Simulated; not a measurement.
All-electron atom: the moscovium ion Mc0.25+ in [Rn] 5f14 6d10 7s(up 1, down 0.75) 7p3 (fractional occupations, a model configuration).

All-electron calculation, scalar-relativistic Kohn-Sham, BLYP, spin-polarised, spherical densities, point nucleus; open shells are filled with parallel spins first (spin-orbit coupling, left out, can overturn this in heavy ions). Program: a radial shooting solver on a logarithmic mesh with Libxc functionals.

Energy parts (eV):
| part | energy |
|---|---|
| total | -1378516.59 |
| kinetic | 1925149.12 |
| electron-nucleus | -3767172.01 |
| Hartree | 483205.32 |
| exchange-correlation | -19699.01 |

Orbitals (lengths in bohr, moments of r in powers of bohr; r(90%) holds 90 % of the orbital's charge):
1s up: occ. 1; eigenvalue (eV) -209217.8; <r> 0.009175; <r^2> 0.0001246; r(90%) 0.0177
1s down: occ. 1; eigenvalue (eV) -209217.7; <r> 0.009175; <r^2> 0.0001246; r(90%) 0.0177
2s up: occ. 1; eigenvalue (eV) -43229.70; <r> 0.03870; <r^2> 0.001810; r(90%) 0.0615
2s down: occ. 1; eigenvalue (eV) -43229.68; <r> 0.03870; <r^2> 0.001810; r(90%) 0.0615
2p up: occ. 3; eigenvalue (eV) -31411.65; <r> 0.04013; <r^2> 0.001989; r(90%) 0.0662
2p down: occ. 3; eigenvalue (eV) -31411.63; <r> 0.04013; <r^2> 0.001989; r(90%) 0.0662
3s up: occ. 1; eigenvalue (eV) -11657.23; <r> 0.1017; <r^2> 0.01192; r(90%) 0.150
3s down: occ. 1; eigenvalue (eV) -11657.21; <r> 0.1017; <r^2> 0.01192; r(90%) 0.150
3p up: occ. 3; eigenvalue (eV) -8526.433; <r> 0.1132; <r^2> 0.01491; r(90%) 0.170
3p down: occ. 3; eigenvalue (eV) -8526.416; <r> 0.1132; <r^2> 0.01491; r(90%) 0.170
3d up: occ. 5; eigenvalue (eV) -6810.945; <r> 0.1048; <r^2> 0.01282; r(90%) 0.162
3d down: occ. 5; eigenvalue (eV) -6810.929; <r> 0.1048; <r^2> 0.01282; r(90%) 0.162
4s up: occ. 1; eigenvalue (eV) -3381.526; <r> 0.2171; <r^2> 0.05328; r(90%) 0.311
4s down: occ. 1; eigenvalue (eV) -3381.502; <r> 0.2171; <r^2> 0.05328; r(90%) 0.311
4p up: occ. 3; eigenvalue (eV) -2373.928; <r> 0.2479; <r^2> 0.06979; r(90%) 0.357
4p down: occ. 3; eigenvalue (eV) -2373.903; <r> 0.2479; <r^2> 0.06979; r(90%) 0.357
4d up: occ. 5; eigenvalue (eV) -1722.246; <r> 0.2563; <r^2> 0.07543; r(90%) 0.377
4d down: occ. 5; eigenvalue (eV) -1722.220; <r> 0.2563; <r^2> 0.07542; r(90%) 0.377
4f up: occ. 7; eigenvalue (eV) -1131.086; <r> 0.2425; <r^2> 0.06769; r(90%) 0.368
4f down: occ. 7; eigenvalue (eV) -1131.061; <r> 0.2425; <r^2> 0.06769; r(90%) 0.368
5s up: occ. 1; eigenvalue (eV) -907.7370; <r> 0.4266; <r^2> 0.2035; r(90%) 0.599
5s down: occ. 1; eigenvalue (eV) -907.6931; <r> 0.4266; <r^2> 0.2035; r(90%) 0.599
5p up: occ. 3; eigenvalue (eV) -571.1118; <r> 0.5005; <r^2> 0.2810; r(90%) 0.707
5p down: occ. 3; eigenvalue (eV) -571.0701; <r> 0.5005; <r^2> 0.2810; r(90%) 0.707
5d up: occ. 5; eigenvalue (eV) -331.2119; <r> 0.5625; <r^2> 0.3579; r(90%) 0.808
5d down: occ. 5; eigenvalue (eV) -331.1589; <r> 0.5624; <r^2> 0.3579; r(90%) 0.808
6s up: occ. 1; eigenvalue (eV) -181.3923; <r> 0.8556; <r^2> 0.8146; r(90%) 1.20
6s down: occ. 1; eigenvalue (eV) -181.2811; <r> 0.8556; <r^2> 0.8146; r(90%) 1.20
5f up: occ. 7; eigenvalue (eV) -113.5398; <r> 0.6561; <r^2> 0.4979; r(90%) 0.981
5f down: occ. 7; eigenvalue (eV) -113.4685; <r> 0.6560; <r^2> 0.4978; r(90%) 0.981
6p up: occ. 3; eigenvalue (eV) -87.6818; <r> 1.078; <r^2> 1.298; r(90%) 1.53
6p down: occ. 3; eigenvalue (eV) -87.5632; <r> 1.077; <r^2> 1.295; r(90%) 1.53
6d up: occ. 5; eigenvalue (eV) -23.6636; <r> 1.475; <r^2> 2.489; r(90%) 2.18
6d down: occ. 5; eigenvalue (eV) -23.2610; <r> 1.461; <r^2> 2.436; r(90%) 2.15
7s up: occ. 1; eigenvalue (eV) -21.1214; <r> 2.037; <r^2> 4.656; r(90%) 2.93
7s down: occ. 0.75; eigenvalue (eV) -20.1017; <r> 2.016; <r^2> 4.565; r(90%) 2.90
7p up: occ. 3; eigenvalue (eV) -6.2891; <r> 3.144; <r^2> 11.27; r(90%) 4.67
7p down: occ. 0; eigenvalue (eV) -4.9690; <r> 3.230; <r^2> 12.03; r(90%) 4.87

The highest occupied level is 7p up at -6.289 eV. Summed over all electrons, <r^2> = 91.06 bohr^2, which gives a Langevin (diamagnetic) susceptibility term of -72.1 x 10^-6 cm^3/mol.

The run behind this needed 0.54 s of wall time on one thread (processor not recorded).
